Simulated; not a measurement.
Results of a calculation; reference values are marked as such.
Task: Coulomb parameter of the 4f shell of the ytterbium ion Yb3+ in the model configuration [Xe] 4f12 6p1, as a second difference U = [E(n + 0.5) + E(n - 0.5) - 2 E(n)] / (0.5)^2 with all orbitals relaxed. "Bare": the charge of the atom changes with n. "Screened": the 6p shell takes up the change at fixed total charge, which measures U(4f,4f) + U(6p,6p) - 2 U(4f,6p). Level of theory: scalar-relativistic Kohn-Sham, BLYP, spin-unpolarised, spherical densities, finite nucleus; Fermi nuclear charge, rms radius 5.3108 fm (a radial shooting solver on a logarithmic mesh with Libxc functionals). Estimate both.

Result: U(bare) = 21.295 eV, U(screened by 6p) = 10.511 eV, against the Slater integral F0(4f,4f) = 36.142 eV with frozen orbitals.

Run times: 5 timed runs behind this took 0.11 to 0.12 s of wall time each (median 0.11 s), on one thread (processor not recorded).
